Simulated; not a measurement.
Neutral copper, configuration [Ar] 3d10 4s1.

All-electron calculation, scalar-relativistic Kohn-Sham, PBE, spin-unpolarised, spherical densities, finite nucleus; Fermi nuclear charge, rms radius 3.8823 fm. Program: a radial shooting solver on a logarithmic mesh with Libxc functionals.

Energy parts (hartree):
total: -1654.84183
kinetic: 1679.44268
electron-nucleus: -3984.62586
Hartree: 717.87478
exchange-correlation: -67.53343

Orbitals (lengths in bohr, moments of r in powers of bohr; <r^-3> diverges for s and p1/2; r(max) is where P^2 peaks; r(90%) holds 90 % of the orbital's charge):
orbital  occ.  eigenvalue (hartree)  r(90%)       <r^4>  <r^-3>   r(max)
1s          2             -325.2714  0.0931  0.00003438       -  0.03411
2s          2             -39.04494   0.364    0.007406       -   0.1966
2p          6             -33.69832   0.338    0.005524   706.1   0.1582
3s          2              -4.21526    1.07      0.5638       -   0.6133
3p          6              -2.65125    1.16      0.7935   89.55   0.6195
3d         10              -0.18518    1.91       9.577   7.506   0.6027
4s          1              -0.16942    4.60       194.4       -    2.271

The highest occupied level is 4s at -4.610 eV. For comparison, the ionisation energy in NIST's Atomic Spectra Database is 7.726 eV (measured). In exact Kohn-Sham theory the highest level is minus the ionisation energy, but local and semilocal functionals leave it too shallow, through self-interaction and a potential that decays too fast; potentials with the right tail come closer. Summed over all electrons, <r^2> = 31.59 bohr^2, which gives a Langevin (diamagnetic) susceptibility term of -25 x 10^-6 cm^3/mol.

Beside tabulated values, note that spin-unpolarised runs miss the spin-polarisation part of the exchange energy of open shells.

The calculation behind this took 0.1 s (wall time) on one thread (processor not recorded).
